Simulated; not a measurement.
Program: an electronic-structure code. Geometries: PBE0-D4/def2-TZVP. ΔE: electronic, gas phase. CBS: MP2 limit from def2 TZ/QZ plus the TZ coupled-cluster correction, frozen cores. DFT in def2-TZVPP. HSE06 is defined as in plane-wave codes. Scalar relativity is left out up to krypton. One conformer a species, not always the lowest.

`CC([SiH3])BF` + `C[NH][ZnH]` → `C[N](C)[ZnH]` + `FBC[SiH3]`  (substitution at a C–C bond)

(1) Is it downhill or uphill in electronic energy at CCSD(T)/CBS, and by how much? (Estimate.)

(2) What do these levels give: PBE-D4, r2SCANh-D4, CAM-B3LYP-D4, PBE-QIDH, PBE, PBE0, HSE06, CCSD(T)/def2-SVP, MP2/def2-TZVPP, HF/def2-QZVPP, MP2/def2-QZVPP, CCSD/CBS(def2)? (Estimate.)

Largest T1 diagnostic among the species: 0.015.

## Answers

(1) Computed: Uphill: ΔE = +0.16 eV.

(2) The calculation gave: PBE-D4 0.12, r2SCANh-D4 0.12, CAM-B3LYP-D4 0.12, PBE-QIDH 0.15, PBE 0.11, PBE0 0.13, HSE06 0.13, CCSD(T)/def2-SVP 0.05, MP2/def2-TZVPP 0.15, HF/def2-QZVPP 0.12, MP2/def2-QZVPP 0.16, CCSD/CBS(def2) 0.17 eV.

Leaving LDA and LC-ωPBE aside and taking each functional with its dispersion term where it has one, the values, not all of them listed here, spread over 0.06 eV, from BLYP-D4 to ωB97M-V. From BLYP to BHLYP (50 % exact exchange), in def2-TZVPP and without D4, ΔE moves by +0.03 eV.

Wall times of runs on species here (8 to 13 atoms): BLYP-D4/def2-TZVPP single point (4 runs), 1.1 to 2.9 s each; PBE0-D4/def2-TZVP vibrational analysis (4 runs), 59 s to 2.5 min each. They ran on 2 to 4 threads of various Arm Neoverse and Intel Xeon processors. The hosts were shared, and the program was a development build.
